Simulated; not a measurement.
Values are calculated unless marked as measured or tabulated.
Cl III, configuration [Ne] 3s2 3p3. Level of theory: Dirac Kohn-Sham, BLYP, spin-unpolarised, spherical densities, point nucleus; open shells are shared between the two j in proportion to 2j + 1; speed of light set to 1370.36 atomic units (10 times the physical value, a model run) (a radial shooting solver on a logarithmic mesh with Libxc functionals).

Normalised radial functions P(r) = r R(r) (large component), r in bohr:

r          2p3/2
0.008642  0.0108
0.009744  0.0136
0.01099   0.0171
0.01239   0.0215
0.01397   0.0270
0.01575   0.0338
0.01775   0.0423
0.01986   0.0520
0.02239   0.0647
0.02525   0.0803
0.02846   0.0994
0.03209   0.1226
0.03618   0.1507
0.0408    0.1845
0.046     0.2249
0.05186   0.2727
0.05848   0.3287
0.06593   0.3938
0.07375   0.4633
0.08315   0.5471
0.09375   0.6407
0.1057    0.7432
0.1192    0.8530
0.1344    0.9679
0.1515    1.0842
0.1708    1.1977
0.1926    1.3029
0.2172    1.3935
0.2429    1.4591
0.2739    1.5028
0.3088    1.5136
0.3482    1.4878
0.3925    1.4241
0.4426    1.3241
0.499     1.1925
0.5626    1.0370
0.6344    0.8678
0.7153    0.6961
0.8064    0.5328
0.902     0.3964
1.017     0.2734
1.147     0.1772
1.293     0.1070
1.458     0.0597
1.644     0.0305
1.853     0.0141
2.089     0.0059
2.356     0.0021
2.656     0.0007
2.971     0.0002
3.35      0.0000
3.777     0.0000
4.258     0.0000
4.801     0.0000
5.413     0.0000

2p3/2: eigenvalue -219.61 eV, 0 radial nodes, <r> = 0.407 bohr, 90 % of the charge inside 0.676 bohr.

Cost: the run behind this needed 0.09 s of wall time on one thread (processor not recorded).
